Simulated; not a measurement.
A geometry optimisation was started from the structure below. C2H9FSi2 (intended: SMILES C[Si@H]([SiH3])CF), torsions set: Si3-Si2-C4-F5 = 0 deg, H6-C1-Si2-Si3 = 120 deg, C1-Si2-Si3-H10 = 120 deg.

```xyz
14

C     -1.2166     1.2239    -0.6408
Si    -0.4508    -0.1856     0.3136
Si     1.4708     0.4967     1.2218
C     -0.1152    -1.6146    -0.8395
F      1.2375    -1.8954    -0.8450
H     -1.3252     0.9330    -1.7058
H     -0.5640     2.1178    -0.5660
H     -2.2147     1.4579    -0.2173
H     -1.3702    -0.6166     1.3767
H      1.3896     0.3631     2.6837
H      1.7045     1.9044     0.8676
H      2.5725    -0.3324     0.7114
H     -0.6771    -2.5070    -0.4952
H     -0.4409    -1.3452    -1.8651
```
Charge 0, spin multiplicity 1.

Problem. Does this structure survive relaxation with PBE0/def2-TZVP, restricted, and what comes out?

Solution. After 29 energy evaluations the energy has fallen by 41.75 kJ/mol and the intended bonds are there. The end point (C1): minimum. The set torsions now read -60, -177, 64°.

Final geometry:
```xyz
14

C     -1.2960     1.2324    -0.5899
Si    -0.4654    -0.2302     0.2369
Si     1.4176     0.4152     1.4775
C      0.0372    -1.5236    -1.0650
F      0.9967    -0.9955    -1.9281
H     -2.1967     0.9163    -1.1219
H     -0.6194     1.6971    -1.3106
H     -1.5830     1.9889     0.1437
H     -1.4252    -0.9276     1.1451
H      1.0111     1.3063     2.5998
H      2.3924     1.1526     0.6291
H      2.0975    -0.7779     2.0532
H      0.4564    -2.4218    -0.5999
H     -0.8230    -1.8323    -1.6698
```

On the way the run lingered on a plateau 19.02 kJ/mol above its end. Bonds are judged by distance (1.2 times the sum of covalent radii, 1.32 for bridging hydrogen, 1.5 where pieces are held stiffly; atoms across a flat four-ring of two O, N, S or halogen bridges, and doubly bridged s-block atoms, are not joined).
